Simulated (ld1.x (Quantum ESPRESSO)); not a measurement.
**Pt: PAW pseudisation with PBE, scalar-relativistic reference atom.**

Input for ld1.x (Quantum ESPRESSO) 7.5:

```
&input
   title='Pt', zed=78., rel=1, dft='PBE', iswitch=3,
   config='[Xe] 4f14 5d9 6s0 6p1',
   nld=3, rlderiv=2.60, eminld=-6.0, emaxld=5.0, deld=0.02
 /
 &inputp
   pseudotype=3, lpaw=.true., tm=.true., lloc=-1, rcloc=0.55,
   nlcc=.true.,
   which_augfun='PSQ', rmatch_augfun_nc=.true.,
   file_pseudopw='Pt.UPF', file_wfcaegen='ae.wfc', file_wfcncgen='nc.wfc', file_beta='beta', file_chi='chi', file_wfcusgen='us.wfc'
 /
6
6S  1  0   0.00   0.00  2.20  2.40  0.0
6S  1  0   0.00   1.15  2.20  2.40  0.0
5P  2  1   6.00   0.00  0.45  0.50  0.0
6P  3  1   1.00   0.00  0.45  0.50  0.0
5D  3  2   9.00   0.00  1.30  1.45  0.0
5D  3  2   0.00  -0.20  1.30  1.45  0.0
 &test
   configts(1)='5p6 5d9 6s0 6p1'
 /
```

Command:

```bash
ld1.x < Pt.in > Pt.out
```

Output (shortened: banner, matrices, multipoles, cross overlaps and the repeated all-electron block are left out):

```
[... start of the log left out ...]
     s(4P/4P) =  1.000000  <r> =   0.4419  <r2> =    0.2219  r(max) =   0.4089
     s(3D/3D) =  1.000000  <r> =   0.1704  <r2> =    0.0340  r(max) =   0.1396
     s(5S/5S) =  1.000000  <r> =   0.9527  <r2> =    1.0189  r(max) =   0.8657
     s(5P/5P) =  1.000000  <r> =   1.1048  <r2> =    1.3823  r(max) =   0.9810
     s(4D/4D) =  1.000000  <r> =   0.4682  <r2> =    0.2534  r(max) =   0.4193
     s(4F/4F) =  1.000000  <r> =   0.5162  <r2> =    0.3248  r(max) =   0.3842
     s(5D/5D) =  1.000000  <r> =   1.6689  <r2> =    3.3621  r(max) =   1.2596
     s(6S/6S) =  1.000000  <r> =   2.8431  <r2> =    9.2873  r(max) =   2.3532
     s(6P/6P) =  1.000000  <r> =   4.5856  <r2> =   25.0275  r(max) =   3.4670

     ------------------------ End of All-electron run ------------------------

     --------------------- Generating PAW atomic setup --------------------

      Generating local potential from pseudized AE potential:
      Matching radius rcloc =   0.5500

      Local pseudo, rcloc= 0.545 Estimated cut-off energy=    82.42 Ry

      Computing core charge for nlcc:

       r > 0.80 : true rho core
       r < 0.80 : rho core = a sin(br)/r    a=  39.30  b=   3.26

      Integrated core pseudo-charge :  13.82
      Wfc-us  6S rcutus= 2.383  Estimated cut-off energy=     7.88 Ry
      Wfc-us  6S rcutus= 2.383  Estimated cut-off energy=    10.93 Ry
      Wfc-us  5P rcutus= 0.506  Estimated cut-off energy=   432.64 Ry
      l=   1 integral=    0.000018536 r(ikk)     0.580300720

 %%%%%%%%%%%%%%%%%%%%%%%%%%%%%%%%%%%%%%%%%%%%%%%%%%%%%%%%%%%%%%%%%%%%%%%%%%%%%%
     Error in routine compute_chi (1):
     chi too large beyond r_c
 %%%%%%%%%%%%%%%%%%%%%%%%%%%%%%%%%%%%%%%%%%%%%%%%%%%%%%%%%%%%%%%%%%%%%%%%%%%%%%

     stopping ...
```

The run stopped because the function χ = (ε − T − V_loc)φ does not vanish beyond the cutoff radius.

The run took about 0.19 s on one core of a shared server CPU.
